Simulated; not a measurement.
CH9FN2Si2 can be A, `C[Si@H](N)[Si@@H](N)F`, or B, `N[SiH2]C[SiH](N)F`.

Calculated with an electronic-structure code (gas phase, PBE0-D4/def2-TZVP geometries, no zero-point term in ΔE). CCSD(T)/CBS adds triple-zeta CCSD(T) − MP2 to the extrapolated MP2 energy (def2 sets, frozen cores). Functionals use def2-TZVPP. B3LYP here is the variant with VWN-RPA as its local correlation; programs differ in this. Each species was taken in one conformer, which may not be the lowest.

Q: Which isomer does CCSD(T)/CBS put lower? Give the gap. (Estimate.)

A: the program gave: B, by 37.7 kJ/mol.

Q: Give E(B) − E(A) in kJ/mol with PBE-D4, B3LYP, B3LYP-D4, CCSD(T)/def2-TZVPP, B2PLYP, CCSD/def2-TZVPP, MP2/def2-TZVPP. (Best estimate.)

A: The calculation gave: PBE-D4 -23.5, B3LYP -29.4, B3LYP-D4 -32.4, CCSD(T)/def2-TZVPP -39.2, B2PLYP -35.5, CCSD/def2-TZVPP -39.1, MP2/def2-TZVPP -44.6. None reverses the order clearly.

Largest T1 diagnostic: 0.011.

The D4 term adds −3.0 kJ/mol with B3LYP and −1.4 kJ/mol with PBE0; it sums over pairs of atoms, weighted by their polarisabilities, and B3LYP, whose exchange is more repulsive, gets the larger term. From PBE to PBE0 (25 % exact exchange), in def2-TZVPP and without D4, E(B) − E(A) moves by −6.1 kJ/mol.

Wall times of runs on species here (15 atoms): PBE0-D4/def2-TZVPP single point (2 runs), 2 to 2.1 s each; PBE0-D4/def2-TZVP relaxation (2 runs), 20 to 33 s each. They ran on one NVIDIA H100 GPU, with 2 threads of AMD EPYC 7R13. The hosts and some GPUs were shared, so the times are rough. The program was a development build.
